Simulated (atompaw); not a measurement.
**arsenic (As): PAW (atompaw) pseudisation with LDA (PW92), scalar-relativistic reference atom.**

As (Z = 33), PAW, made with atompaw 4.2.0.5 (LDA (PW92), scalar-relativistic). Core [Ar], reference 3d10 4s2 4p3. Waves: 4s (bound): rc 1.95 bohr; 4s channel at 0.7 Ry: rc 1.95 bohr; 4p (bound): rc 1.95 bohr; 4p channel at 0.1 Ry: rc 1.95 bohr; 3d (bound): rc 1.00 bohr; 3d channel at -1.4 Ry: rc 1.00 bohr. Local part: bessel scheme, radius 1.55 bohr. Core correction: smooth core density matched at 1.90 bohr. Augmentation charge: sinc compensation charge, radius 1.75 bohr; PAW radius 1.95 bohr; waves and projectors: custom rrkj gramschmidtortho.

Results:

```json
{"Cutoffs needed": "160 Ry and 260 Ry (the cutoffs (Ry, on a coarse ladder) from which the occupation-weighted sum of valence levels, in a spherical-Bessel basis at the reference potential, stays within 10 and 1 mRy of its value at 400 Ry)", "Ghost test": "no extra level below or beside the all-electron valence levels (s, p, d, f tested) (spherical-Bessel basis up to 400 Ry, 20 bohr box)", "Lowest eigenvalue of the overlap operator": "0.39 (s channel)", "Overlap eigenvalues printed by atompaw (projector basis)": "0.0487, 0.727, 1.24, 1.93, 2.92, 16.5", "Share of each valence orbital outside the PAW sphere": "4s 43 %, 4p 68 %, 3d 1 %"}
```

Generation and tests took about 6 s on one core of a shared server CPU.
